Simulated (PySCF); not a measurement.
Compound: HfCpF3, C₅H₅F₃Hf (singlet state).
SMILES: `[F][Hf+]1234([F])([F])<-[cH]5[cH]->1[cH]->2[cH-]->3[cH]->45`

The closed-shell ground state was solved at several levels (PySCF, density fitting, gas phase). Geometry: PBE0-D3(BJ)/def2-SVP; no solvent, vibrations or thermal averaging. Atoms past krypton carry effective core potentials; spin–orbit coupling is left out.

```tsv
level	basis functions	total energy (Eh)	HOMO (eV)	LUMO (eV)	gap (eV)	dipole (D)
PBE0/def2-SVPD	244	-540.5064	-8.01	-0.83	7.18	3.48
wB97X-D/pcSseg-1 (def2-TZVP on Hf)	201	-541.2254	-9.80	1.01	10.81	3.27
```

**Question.** Estimate the row for PBE0/pcSseg-1 (def2-TZVP on Hf), a basis of 201 functions; the other rows only guide the guess.

**Answer.** Total energy -540.8181 Eh, HOMO -8.01 eV, LUMO -0.76 eV, gap 7.25 eV, dipole 3.27 D.

**Question.** Over all these levels, which gives the widest orbital gap and which the narrowest?

**Answer.** wB97X-D/pcSseg-1 (def2-TZVP on Hf) (range-separated hybrid) has the widest, 10.81 eV, and PBE0/def2-SVPD (global hybrid, 25 % exact exchange) the narrowest, 7.18 eV. Functional and basis both differ between the two, so the spread mixes both effects.

**Question.** How far do the dipole and the HOMO energy spread over the levels?

**Answer.** The dipole runs from 3.27 to 3.48 D (mean 3.34 D) and the HOMO from -9.80 to -8.01 eV.

The pairwise dispersion term of wB97X-D wasn't added to the energies; at a given geometry it leaves orbitals and properties as they are.

Wall time of the runs with 14 atoms in the input: wB97X-D/pcSseg-1 Hf:def2-TZVP NMR shielding, 48 s; PBE0/pcSseg-1 Hf:def2-TZVP NMR shielding, 65 s; TDDFT PBE0/def2-SVPD, 2.9 min. They ran on one thread of Arm Neoverse V1. This isn't a like-for-like benchmark. The hosts were shared with other jobs.
